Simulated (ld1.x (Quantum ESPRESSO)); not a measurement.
## Pu TM semilocal: all-electron and pseudo phase curves

- Element: plutonium (Pu)
- Generator: ld1.x (Quantum ESPRESSO) 7.5
- Type: norm-conserving Troullier–Martins (semilocal form)
- Functional: PBEsol
- Relativity: scalar-relativistic
- Frozen core: [Xe] 4f14 5d10 6s2
- Valence charge: 14
- Reference configuration: 5f6 6p6 6d0 7s2 7p0
- Partial waves: 6p (bound): rc 2.70 bohr; 6d (bound, empty): rc 2.75 bohr; 5f (bound): rc 1.55 bohr; 7s (bound): rc 2.75 bohr
- Local potential: the s channel
- Core correction: Bessel-smoothed model core inside 0.85 bohr

The phase is arctan(r·u′/u) with u = r·R(r), unwrapped; energies in Ry, scanned from -4 to 5 Ry. A pole is an energy at which the radial function vanishes at the test radius. The pseudo phase is shifted by a multiple of π to meet the all-electron one at the reference energy, and phase errors are pseudo minus all-electron; the curves can meet again beyond the range given. Levels narrower than the energy grid can be missing from the lists of poles.

Task: For each channel, where are the poles, and over which energies does the pseudopotential scatter like the atom?

Result:

```
channel  radius (bohr)  reference energy (Ry)  poles, all-electron  poles, pseudo  unbroken range about the reference energy with phases within 0.05 rad  phase error 1 Ry above the reference energy (rad)
      s           3.01                  -0.29          -3.56, 2.49     1.11, 3.95                                                            -3.2 to 0.1                                             -0.146
      p           3.01                  -1.65          -1.42, 4.33    -1.42, 3.29                                                              below 0.1                                             -0.011
      d           3.01                  -0.10                 0.99           0.98                                                              below 2.6                                             -0.003
      f           3.01                  -0.15          -0.04, 4.05    -0.04, 4.11                                                        the whole range                                             +0.002
```

Phases in the d channel:

```
E (Ry)  all-electron  pseudo
 -4.00         1.398   1.398
 -3.52         1.385   1.385
 -3.04         1.369   1.369
 -2.56         1.348   1.348
 -2.08         1.318   1.317
 -1.60         1.271   1.271
 -1.12         1.185   1.185
 -0.64         0.965   0.964
 -0.16        -0.116  -0.116
  0.32        -1.277  -1.278
  0.80        -1.521  -1.524
  1.28        -1.628  -1.633
  1.76        -1.707  -1.717
  2.24        -1.794  -1.816
  2.72        -1.932  -1.996
  3.20        -2.268  -2.560
  3.68        -3.376  -3.908
  4.16        -4.211  -4.380
  4.64        -4.452  -4.533
```

Cost: the calculation behind this took 3.2 s of wall time on one thread (processor not recorded).
